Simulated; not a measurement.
Results of a calculation; reference values are marked as such.
Task: The mean radii <r> (bohr) of the occupied orbitals of an atom or ion are listed with their occupations. Level of theory: Dirac Kohn-Sham, PBEsol, spin-unpolarised, spherical densities, finite nucleus; Fermi nuclear charge, rms radius of each element as measured or else 0.836 A^(1/3) + 0.57 fm (a radial shooting solver on a logarithmic mesh with Libxc functionals).

orbital  occ.      <r>
1s1/2       2  0.01411
2s1/2       2  0.05849
2p1/2       2  0.04747
2p3/2       4  0.05742
3s1/2       2   0.1522
3p1/2       2   0.1431
3p3/2       4   0.1610
3d3/2       4   0.1390
3d5/2       6   0.1444
4s1/2       2   0.3317
4p1/2       2   0.3304
4p3/2       4   0.3665
4d3/2       4   0.3644
4d5/2       6   0.3753
4f5/2       6   0.3677
4f7/2       8   0.3732
5s1/2       2   0.6983
5p1/2       2   0.7286
5p3/2       4   0.8078
5d3/2       4   0.9137
5d5/2       6   0.9422
6s1/2       2    1.538
6p1/2       2    1.719
6p3/2       4    1.942
7s1/2       1    3.789
6d3/2       2    2.866

Name the element and its charge. Open shells, if any, fill j = l - 1/2 first.

Result: Z = 90, thorium, charge +1: Th+ in [Rn] 6d2 7s1. The 1s radius gives Z: for a bare nucleus <r> = (2 gamma + 1)/(2Z) with gamma = sqrt(1 - (Z/c)^2), 0.01393 bohr for Z = 90, and screening makes it slightly larger (0.01411 here). The occupations add up to 89, and the charge is Z minus that.

The calculation behind this needed 0.19 s of wall time on one thread (processor not recorded).
